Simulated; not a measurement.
# Nudged elastic band run: ClF₂H₆NOSi

Input:

```yaml
crystal:
  periodic: [false, false, false]
  atoms:
    - { symbol: Si, position_ang: [-0.536646, 0.927343, -0.824552] }
    - { symbol: Cl, position_ang: [1.557073, 0.892823, -1.21794] }
    - { symbol: F, position_ang: [-1.609243, 0.389035, -1.918221] }
    - { symbol: F, position_ang: [-0.992984, 0.998918, 0.750877] }
    - { symbol: H, position_ang: [-0.670666, 2.374963, -1.114464] }
    - { symbol: H, position_ang: [0.278804, -1.134934, 0.437819] }
    - { symbol: "N", position_ang: [-0.308632, -1.038255, -0.410286] }
    - { symbol: H, position_ang: [1.872177, -0.06533, 1.660266] }
    - { symbol: O, position_ang: [1.082572, -0.520405, 1.985744] }
    - { symbol: H, position_ang: [-1.21664, -1.463401, -0.226174] }
    - { symbol: H, position_ang: [0.123417, -1.546237, -1.179567] }
    - { symbol: H, position_ang: [0.420771, 0.18558, 2.056497] }
basis:
  gaussian: { orbitals: "6-31G*" }
hamiltonian:
  xc: pbe0
neb:
  order_check: false
  images: 3
  f_tol: 0.03
  max_iterations: 60
  climbing: false
  final_atoms:
    - { symbol: Si, position_ang: [-1.32059864, 0.72484385, -0.81655142] }
    - { symbol: Cl, position_ang: [2.84999917, 0.20567604, -0.44191736] }
    - { symbol: F, position_ang: [-2.3455491, 0.64365865, -2.03976466] }
    - { symbol: F, position_ang: [-2.2143278, 1.03549597, 0.47150176] }
    - { symbol: H, position_ang: [-0.33588861, 1.79421434, -1.03914709] }
    - { symbol: H, position_ang: [0.35368317, -0.68539311, 1.17025271] }
    - { symbol: "N", position_ang: [-0.49367242, -0.75919573, -0.5280531] }
    - { symbol: H, position_ang: [2.17468528, -0.10930162, 0.68500744] }
    - { symbol: O, position_ang: [1.10915856, -0.55599501, 1.79297525] }
    - { symbol: H, position_ang: [-1.02250799, -1.62423179, -0.57943109] }
    - { symbol: H, position_ang: [0.38528629, -0.85697744, -1.03389485] }
    - { symbol: H, position_ang: [0.8597351, 0.18730585, 2.35902142] }
  initial_path:
    images:
      - { positions_ang: [[-0.536646, 0.927343, -0.824552], [1.557073, 0.892823, -1.21794], [-1.609243, 0.389035, -1.918221], [-0.992984, 0.998918, 0.750877], [-0.670666, 2.374963, -1.114464], [0.278804, -1.134934, 0.437819], [-0.308632, -1.038255, -0.410286], [1.872177, -0.06533, 1.660266], [1.082572, -0.520405, 1.985744], [-1.21664, -1.463401, -0.226174], [0.123417, -1.546237, -1.179567], [0.420771, 0.18558, 2.056497]] }
      - { positions_ang: [[-0.66031084, 0.93360369, -0.9080869], [1.60412309, 1.04761265, -0.87979446], [-0.97566318, 0.52185759, -2.20592791], [-1.67735051, 0.81960943, -0.2354216], [-0.78404996, 2.28217258, -0.70803923], [0.36387931, -1.03957559, 0.67416563], [-0.44741975, -0.96211602, -0.17346525], [1.88809716, -0.01767682, 1.19723271], [1.30582712, -0.67723257, 1.78551148], [-1.34086319, -1.26995475, 0.14885564], [-0.15161287, -1.57329771, -0.90707231], [0.87534663, -0.06490248, 2.21204121]] }
      - { positions_ang: [[-0.78397568, 0.93986437, -0.9916218], [1.65117317, 1.20240231, -0.54164893], [-0.34208337, 0.65468019, -2.49363483], [-2.36171702, 0.64030085, -1.2217202], [-0.89743392, 2.18938216, -0.30161446], [0.44895462, -0.94421718, 0.91051227], [-0.58620749, -0.88597704, 0.0633555], [1.90401732, 0.02997636, 0.73419943], [1.52908224, -0.83406014, 1.58527895], [-1.46508637, -1.07650849, 0.52388529], [-0.42664275, -1.60035842, -0.63457763], [1.32992225, -0.31538496, 2.36758541]] }
      - { positions_ang: [[-1.05228716, 0.83235411, -0.90408661], [2.25058617, 0.70403917, -0.49178315], [-1.34381623, 0.64916942, -2.26669974], [-2.28802241, 0.83789841, -0.37510922], [-0.61666127, 1.99179825, -0.67038078], [0.40131889, -0.81480515, 1.04038249], [-0.53993996, -0.82258639, -0.2323488], [2.0393513, -0.03966263, 0.70960343], [1.3191204, -0.69502757, 1.6891271], [-1.24379718, -1.35037014, -0.0277729], [-0.02067823, -1.22866793, -0.83423624], [1.09482867, -0.06403956, 2.36330342]] }
      - { positions_ang: [[-1.32059864, 0.72484385, -0.81655142], [2.84999917, 0.20567604, -0.44191736], [-2.3455491, 0.64365865, -2.03976466], [-2.2143278, 1.03549597, 0.47150176], [-0.33588861, 1.79421434, -1.03914709], [0.35368317, -0.68539311, 1.17025271], [-0.49367242, -0.75919573, -0.5280531], [2.17468528, -0.10930162, 0.68500744], [1.10915856, -0.55599501, 1.79297525], [-1.02250799, -1.62423179, -0.57943109], [0.38528629, -0.85697744, -1.03389485], [0.8597351, 0.18730585, 2.35902142]] }
```

Launched with:

```bash
$ dft run input.yaml --threads 2 --pin off --max-ram 3072MiB --backend cpu --events-out ev --progress --plain --runs-dir out
```

Output, in part (warnings, iteration lines, the closing report on the highest movable image, with atoms numbered from 0):

```
NEB end point (image 0): max|allowed force component| = 5.239e-3 eV/Å (the criterion of neb.relax_end_points is 1.000e-2)
NEB end point (image 4): max|allowed force component| = 1.355e-2 eV/Å (the criterion of neb.relax_end_points is 1.000e-2)
NEB iter   1: max|band force component| = 3.815e1 eV/Å  barrier→ = 9.1460 eV  barrier← = 8.5531 eV  Δτ_max = 0.2000 Å  (132 SCF iters)
NEB iter   2: max|band force component| = 1.294e1 eV/Å  barrier→ = 2.3489 eV  barrier← = 1.7560 eV  Δτ_max = 0.1950 Å  (88 SCF iters)
NEB iter   3: max|band force component| = 6.012e0 eV/Å  barrier→ = 0.9307 eV  barrier← = 0.3378 eV  Δτ_max = 0.2000 Å  (84 SCF iters)
NEB iter   4: max|band force component| = 1.919e0 eV/Å  barrier→ = 0.7459 eV  barrier← = 0.1529 eV  Δτ_max = 0.2000 Å  (87 SCF iters)
NEB iter   5: max|band force component| = 2.261e0 eV/Å  barrier→ = 0.6647 eV  barrier← = 0.0718 eV  Δτ_max = 0.1009 Å  (83 SCF iters)
NEB iter   6: max|band force component| = 7.280e-1 eV/Å  barrier→ = 0.6353 eV  barrier← = 0.0424 eV  Δτ_max = 0.1986 Å  (85 SCF iters)
NEB iter   7: max|band force component| = 7.754e-1 eV/Å  barrier→ = 0.6210 eV  barrier← = 0.0281 eV  Δτ_max = 0.1006 Å  (83 SCF iters)
NEB iter   8: max|band force component| = 3.369e-1 eV/Å  barrier→ = 0.6138 eV  barrier← = 0.0209 eV  Δτ_max = 0.1986 Å  (84 SCF iters)
NEB iter   9: max|band force component| = 4.748e-1 eV/Å  barrier→ = 0.6097 eV  barrier← = 0.0168 eV  Δτ_max = 0.0940 Å  (83 SCF iters)
NEB iter  10: max|band force component| = 6.032e-1 eV/Å  barrier→ = 0.6074 eV  barrier← = 0.0144 eV  Δτ_max = 0.0469 Å  (85 SCF iters)
NEB iter  11: max|band force component| = 4.024e-1 eV/Å  barrier→ = 0.6056 eV  barrier← = 0.0127 eV  Δτ_max = 0.0473 Å  (85 SCF iters)
NEB iter  12: max|band force component| = 2.936e-1 eV/Å  barrier→ = 0.6047 eV  barrier← = 0.0118 eV  Δτ_max = 0.0470 Å  (86 SCF iters)
NEB iter  13: max|band force component| = 1.879e-1 eV/Å  barrier→ = 0.6042 eV  barrier← = 0.0113 eV  Δτ_max = 0.0399 Å  (80 SCF iters)
NEB iter  14: max|band force component| = 1.990e-1 eV/Å  barrier→ = 0.6036 eV  barrier← = 0.0106 eV  Δτ_max = 0.0169 Å  (86 SCF iters)
NEB iter  15: max|band force component| = 8.102e-2 eV/Å  barrier→ = 0.6034 eV  barrier← = 0.0105 eV  Δτ_max = 0.0111 Å  (68 SCF iters)
NEB iter  16: max|band force component| = 2.730e-2 eV/Å  barrier→ = 0.6033 eV  barrier← = 0.0104 eV  Δτ_max = 0.0000 Å  (149 SCF iters)
Total energy: -29455.57525770 eV, -1082.4724250144 hartree
Atom 0 at    -1.239667     0.714922    -0.827931 Å, force    -0.006522     0.003809     0.000979 eV/Å
Atom 1 at     2.692442     0.201701    -0.611886 Å, force     0.004601     0.000087     0.003098 eV/Å
Atom 2 at    -1.507639     0.881893    -2.392880 Å, force    -0.006675    -0.004897     0.000631 eV/Å
Atom 3 at    -2.660773     0.783497    -0.101927 Å, force     0.004493     0.005459     0.004536 eV/Å
Atom 4 at    -0.370323     1.809616    -0.373165 Å, force     0.002030    -0.000616    -0.006715 eV/Å
Atom 5 at     0.361317    -0.644480     1.251660 Å, force    -0.001568    -0.001023    -0.000123 eV/Å
Atom 6 at    -0.579115    -0.818393    -0.390116 Å, force     0.001719    -0.001578     0.000864 eV/Å
Atom 7 at     2.127669    -0.072389     0.583630 Å, force    -0.000598    -0.001709     0.002372 eV/Å
Atom 8 at     1.165270    -0.478410     1.801250 Å, force     0.000618    -0.000164    -0.000363 eV/Å
Atom 9 at    -1.227881    -1.599922    -0.397258 Å, force     0.004102    -0.001981    -0.002746 eV/Å
Atom 10 at     0.275510    -1.077214    -0.880145 Å, force     0.001302     0.003426    -0.004220 eV/Å
Atom 11 at     0.963193     0.299279     2.338767 Å, force    -0.003501    -0.000812     0.001688 eV/Å
Dipole moment:    -0.468047    -0.165482     0.377714 e Å
```

The forces met the threshold. No image climbed, so the highest image needn't sit at the top of the path. So few images can step over the top or miss a turn of the path. The orbitals stay closed-shell, which can raise the energy where a bond breaks towards radicals; this wasn't checked here.

Final band (atoms are numbered from 1 in the order of the input):

```csv
image,path coordinate (Å),energy (eV),Si1–Cl2 (Å),H6–N7 (Å),H8–O9 (Å)
0,0.00,0.00,2.13,1.04,0.97
1,1.45,0.15,2.20,1.04,0.97
2,2.90,0.57,2.84,1.08,1.00
3,4.35,0.60,3.97,1.90,1.60
4,5.81,0.59,4.22,1.90,1.60
```

Run time: 2.2 min on 2 threads of AMD EPYC 7R13 Processor (Zen 3), with other jobs on the host, peak memory 0.29 GiB.
